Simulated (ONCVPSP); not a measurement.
**How hard is this helium ONCV potential?**

helium (He), optimised norm-conserving Vanderbilt (ONCV), made with ONCVPSP 4.0.1 (PBE, scalar-relativistic). Core none, reference 1s2. Waves: 1s: rc 0.45 bohr, ncon 4, nbas 8, qcut 13.7 1/bohr, local; p scattering state at 0.26 Ha: rc 0.45 bohr, ncon 4, nbas 7, qcut 19.7 1/bohr, 2 projectors, debl 3.7 Ha. Local part: the s channel. Core correction: none.

Task: For each optimised wave give the share of its norm inside rc, the residual kinetic energy above qcut (Ha) and the cutoffs (Ha) for errors of 10, 1, 0.1 and 0.01 mHa per electron.

Result:

| wave | norm inside rc | residual KE | 10 mHa | 1 mHa | 0.1 mHa | 0.01 mHa |
| --- | --- | --- | --- | --- | --- | --- |
| 1s | 0.202 | 1.1e-03 | 54.6 | 95.1 | 640.6 | 852.3 |
| p projector 1 | 0.000 | 1.3e-08 | 1.5 | 5.7 | 17.8 | 46.2 |
| p projector 2 | 0.013 | 4.5e-07 | 12.9 | 33.7 | 73.1 | 127.7 |

The occupied waves need 95 Ha and 641 Ha for 1 and 0.1 mHa. Rows with under 1 % of the norm inside rc give no meaningful cutoff.

Time and hardware: the ONCVPSP run behind this took 3.1 s of wall time on one thread (processor not recorded).
